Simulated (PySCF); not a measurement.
A side-by-side comparison of computed properties.

First species: CH11ClN2Si4.
SMILES with atom numbers: `[SiH3:1][N:2]1[CH2:3][SiH2:4][N:5]([SiH2:6][Cl:7])[SiH2:8]1` (hydrogens: H9, H10, H11 on Si1; H12, H13 on C3; H14, H15 on Si4; H16, H17 on Si6; H18, H19 on Si8)

Second species: C6H8ClNSi.
InChI=1S/C6H8ClNSi/c1-9-6-3-2-5(7)4-8-6/h2-4H,9H2,1H3

Levels: PBE0/pcSseg-1 for HOMO energy, LUMO energy and HOMO–LUMO gap. Geometries: GFN2-xTB. Each structure is a single optimised conformer of the isolated species, non-relativistic unless stated; the electronic structure was computed with PySCF and density fitting.

The conformers computed, where there is a choice (atom-mapped SMILES and torsion angles):
- `[CH3:1][SiH2:2][c:3]1[cH:4][cH:5][c:6]([Cl:7])[cH:8][n:9]1`: C1–Si2–C3–C4 170°

The conformers of `[SiH3]N1C[SiH2]N([SiH2]Cl)[SiH2]1` aren't listed.

Values for the first species:

* HOMO energy: -7.05 eV
* LUMO energy: -0.15 eV
* HOMO–LUMO gap: 6.90 eV

(1) Estimate the same properties for the second species, and the change in each.

Answers

(1) 
```csv
property,first,second,second less first
HOMO energy,-7.05 eV,-7.46 eV,-0.41 eV
LUMO energy,-0.15 eV,-1.20 eV,-1.05 eV
HOMO–LUMO gap,6.90 eV,6.26 eV,-0.64 eV
```

Cost: of two timed runs behind this (PBE0/pcSseg-1 NMR shielding; inputs of 17 to 19 atoms), the shorter took 65 s of wall time and the longer 69 s, on one thread of Arm Neoverse V1 or Intel Xeon at 2.5 GHz. The hosts were shared with other jobs, which can slow a run.
